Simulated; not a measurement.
## Nudged elastic band run: BF$_{2}$H$_{2}$N

Input:

```yaml
crystal:
  periodic: [false, false, false]
  atoms:
    - { symbol: B, position_ang: [-0.50558, 0.404064, -0.082611] }
    - { symbol: F, position_ang: [-0.654643, 1.492324, 0.688016] }
    - { symbol: "N", position_ang: [0.581093, -0.465669, 0.094467] }
    - { symbol: H, position_ang: [1.294191, -0.310037, 0.803124] }
    - { symbol: F, position_ang: [-1.430718, 0.176705, -1.027401] }
    - { symbol: H, position_ang: [0.715757, -1.297387, -0.475595] }
basis:
  gaussian: { orbitals: def2-SVP }
hamiltonian:
  xc: pbe
  dispersion: d4
neb:
  order_check: false
  images: 5
  f_tol: 0.05
  max_iterations: 60
  final_atoms:
    - { symbol: B, position_ang: [-0.60393614, -0.1890115, -0.64941106] }
    - { symbol: F, position_ang: [0.14794158, 1.40695438, 1.27292742] }
    - { symbol: "N", position_ang: [0.45448859, -0.7644887, -0.25340246] }
    - { symbol: H, position_ang: [0.52469769, 0.5994548, 0.92079001] }
    - { symbol: F, position_ang: [-1.67573459, 0.43865136, -1.01282297] }
    - { symbol: H, position_ang: [1.15264288, -1.49156035, -0.27808094] }
  initial_path:
    images:
      - { positions_ang: [[-0.50558, 0.404064, -0.082611], [-0.654643, 1.492324, 0.688016], [0.581093, -0.465669, 0.094467], [1.294191, -0.310037, 0.803124], [-1.430718, 0.176705, -1.027401], [0.715757, -1.297387, -0.475595]] }
      - { positions_ang: [[-0.50756639, 0.30909505, -0.16216402], [-0.47911013, 1.40136549, 0.75579308], [0.57124629, -0.51970296, 0.04195691], [1.09595684, -0.0941618, 0.81958705], [-1.48542459, 0.2563878, -1.00582442], [0.80499799, -1.35298358, -0.4493486]] }
      - { positions_ang: [[-0.50955278, 0.21412609, -0.24171703], [-0.30357727, 1.31040698, 0.82357015], [0.56139958, -0.57373692, -0.01055318], [0.89772267, 0.1217134, 0.8360501], [-1.54013119, 0.3360706, -0.98424784], [0.89423898, -1.40858016, -0.4231022]] }
      - { positions_ang: [[-0.51153917, 0.11915714, -0.32127005], [-0.1280444, 1.21944847, 0.89134723], [0.55155288, -0.62777087, -0.06306327], [0.69948851, 0.3375886, 0.85251315], [-1.59483778, 0.4157534, -0.96267126], [0.98347997, -1.46417673, -0.3968558]] }
      - { positions_ang: [[-0.54233816, 0.01643426, -0.43065038], [-0.03604907, 1.28195044, 1.01854063], [0.51919811, -0.67334348, -0.12650967], [0.6412249, 0.42487734, 0.8752721], [-1.62180338, 0.42338606, -0.9793885], [1.0398676, -1.4733046, -0.35726418]] }
      - { positions_ang: [[-0.57313715, -0.08628862, -0.54003072], [0.05594625, 1.34445241, 1.14573403], [0.48684335, -0.71891609, -0.18995607], [0.5829613, 0.51216607, 0.89803106], [-1.64876899, 0.43101871, -0.99610573], [1.09625524, -1.48243248, -0.31767256]] }
      - { positions_ang: [[-0.60393614, -0.1890115, -0.64941106], [0.14794158, 1.40695438, 1.27292742], [0.45448859, -0.7644887, -0.25340246], [0.52469769, 0.5994548, 0.92079001], [-1.67573459, 0.43865136, -1.01282297], [1.15264288, -1.49156035, -0.27808094]] }
```

Command:

```bash
$ dft run input.yaml --threads 1 --pin off --max-ram 2048MiB --backend cpu --events-out ev --progress --plain --runs-dir out
```

Output, in part (warnings, iteration lines, the closing report on the highest movable image, with atoms numbered from 0):

```
NEB end point (image 0): max|allowed force component| = 2.311e-2 eV/Å (the criterion of neb.relax_end_points is 1.000e-2)
NEB end point (image 6): max|allowed force component| = 2.308e-3 eV/Å (the criterion of neb.relax_end_points is 1.000e-2)
NEB iter   1: max|band force component| = 2.655e0 eV/Å  barrier→ = 3.4481 eV  barrier← = 0.1219 eV  Δτ_max = 0.1937 Å  (176 SCF iters)
NEB iter   2: max|band force component| = 2.211e0 eV/Å  barrier→ = 3.4662 eV  barrier← = 0.1400 eV  Δτ_max = 0.1668 Å  (144 SCF iters)
NEB iter   3: max|band force component| = 2.651e0 eV/Å  barrier→ = 3.3609 eV  barrier← = 0.0347 eV  Δτ_max = 0.0652 Å  (159 SCF iters)
NEB iter   4: max|band force component| = 9.842e-1 eV/Å  barrier→ = 3.3554 eV  barrier← = 0.0293 eV  Δτ_max = 0.0434 Å  (140 SCF iters)
NEB iter   5: max|band force component| = 5.248e-1 eV/Å  barrier→ = 3.3515 eV  barrier← = 0.0254 eV  Δτ_max = 0.0335 Å  (139 SCF iters)
NEB iter   6: max|band force component| = 1.235e-1 eV/Å  barrier→ = 3.3510 eV  barrier← = 0.0249 eV  CI = image 5  Δτ_max = 0.0352 Å  (142 SCF iters)
NEB iter   7: max|band force component| = 1.392e-1 eV/Å  barrier→ = 3.3545 eV  barrier← = 0.0283 eV  CI = image 5  Δτ_max = 0.0135 Å  (139 SCF iters)
NEB iter   8: max|band force component| = 8.669e-2 eV/Å  barrier→ = 3.3547 eV  barrier← = 0.0285 eV  CI = image 5  Δτ_max = 0.0080 Å  (139 SCF iters)
NEB iter   9: max|band force component| = 8.163e-2 eV/Å  barrier→ = 3.3547 eV  barrier← = 0.0286 eV  CI = image 5  Δτ_max = 0.0073 Å  (143 SCF iters)
NEB iter  10: max|band force component| = 2.731e-2 eV/Å  barrier→ = 3.3549 eV  barrier← = 0.0288 eV  CI = image 5  Δτ_max = 0.0000 Å  (278 SCF iters)
Total energy: -7620.03533013 eV, -280.0311333369 hartree
Atom 0 at    -0.516596    -0.073984    -0.484824 Å, force     0.013896    -0.026277    -0.009774 eV/Å
Atom 1 at    -0.039344     1.332297     1.062663 Å, force    -0.010626     0.018493     0.005123 eV/Å
Atom 2 at     0.546282    -0.722011    -0.145246 Å, force     0.005347    -0.024231    -0.015035 eV/Å
Atom 3 at     0.567291     0.570231     0.933439 Å, force     0.008173    -0.009967    -0.000077 eV/Å
Atom 4 at    -1.608815     0.451166    -0.949742 Å, force    -0.013150     0.019826     0.005466 eV/Å
Atom 5 at     1.051282    -1.557699    -0.416290 Å, force    -0.003641     0.022157     0.014298 eV/Å
Dipole moment:     0.126227    -0.354489    -0.187534 e Å
```

The run converged. Neighbouring images differ by up to 1.3 eV, so the band resolves the path poorly. A vibrational analysis at the climbing image gives one clearly imaginary mode, 161i cm⁻¹: a first-order saddle point. The orbitals stay closed-shell, which can raise the energy where a bond breaks towards radicals; this wasn't checked here.

Final band (atoms are numbered from 1 in the order of the input):

```json
{"image": "0", "path coordinate (Å)": "0.00", "energy (eV)": "0.00", "B1–F2 (Å)": "1.34", "N3–H4 (Å)": "1.02", "F2–H4 (Å)": "2.66"}
{"image": "1", "path coordinate (Å)": "0.36", "energy (eV)": "0.14", "B1–F2 (Å)": "1.35", "N3–H4 (Å)": "1.02", "F2–H4 (Å)": "2.30"}
{"image": "2", "path coordinate (Å)": "0.72", "energy (eV)": "0.64", "B1–F2 (Å)": "1.38", "N3–H4 (Å)": "1.03", "F2–H4 (Å)": "1.88"}
{"image": "3", "path coordinate (Å)": "1.07", "energy (eV)": "1.91", "B1–F2 (Å)": "1.52", "N3–H4 (Å)": "1.14", "F2–H4 (Å)": "1.46"}
{"image": "4", "path coordinate (Å)": "1.43", "energy (eV)": "3.17", "B1–F2 (Å)": "1.77", "N3–H4 (Å)": "1.41", "F2–H4 (Å)": "1.14"}
{"image": "5", "path coordinate (Å)": "1.79", "energy (eV)": "3.35", "B1–F2 (Å)": "2.14", "N3–H4 (Å)": "1.68", "F2–H4 (Å)": "0.98"}
{"image": "6", "path coordinate (Å)": "2.24", "energy (eV)": "3.33", "B1–F2 (Å)": "2.61", "N3–H4 (Å)": "1.80", "F2–H4 (Å)": "0.96"}
```

Time of the run: 67 s on 1 thread of Arm Neoverse V1, with other jobs on the host, peak memory 0.11 GiB.
